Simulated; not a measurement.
All-electron atom: the calcium ion Ca+ in [Ne] 3s2 3p5 4s1 3d1 (not the ground configuration).

Calculated with a radial shooting solver on a logarithmic mesh with Libxc functionals: Dirac Kohn-Sham, BLYP, spin-unpolarised, spherical densities, point nucleus; open shells are shared between the two j in proportion to 2j + 1.

Energy parts (eV):
| part | energy |
|---|---|
| total | -18486.236 |
| kinetic | 18633.053 |
| electron-nucleus | -43746.534 |
| Hartree | 7604.378 |
| exchange-correlation | -977.133 |

Orbitals (lengths in bohr, moments of r in powers of bohr; r(max) is where P^2 peaks; r(90%) holds 90 % of the orbital's charge):
orbital     occ.  eigenvalue (eV)   r(max)  r(90%)      <r>  small-component weight
1s1/2          2        -3963.027  0.05027   0.137  0.07683                5.11e-03
2s1/2          2        -424.9494   0.2998   0.567   0.3641                8.57e-04
2p1/2          2        -348.1743   0.2448   0.538   0.3257                8.37e-04
2p3/2          4        -344.4709   0.2469   0.542   0.3282                8.30e-04
3s1/2          2         -55.9495   0.9875    1.72    1.145                1.70e-04
3p1/2    1.66667         -37.0152    1.033    1.92    1.245                1.43e-04
3p3/2    3.33333         -36.6143    1.039    1.93    1.253                1.42e-04
3d3/2        0.4          -9.7096    1.191    3.14    1.815                7.09e-05
3d5/2        0.6          -9.6857    1.193    3.15    1.818                7.07e-05
4s1/2          1          -9.3799    3.028    5.13    3.483                2.47e-05
4p1/2          0          -6.1720    3.674    6.32    4.260                1.74e-05
4p3/2          0          -6.1376    3.693    6.35    4.279                1.72e-05

The highest occupied level is 4s1/2 at -9.380 eV. The density falls to 0.001 e/bohr^3 at r = 4.35 bohr. Summed over all electrons, <r^2> = 31.42 bohr^2, which gives a Langevin (diamagnetic) susceptibility term of -24.9 x 10^-6 cm^3/mol.

Time and hardware: the run behind this needed 0.13 s on one thread (processor not recorded).
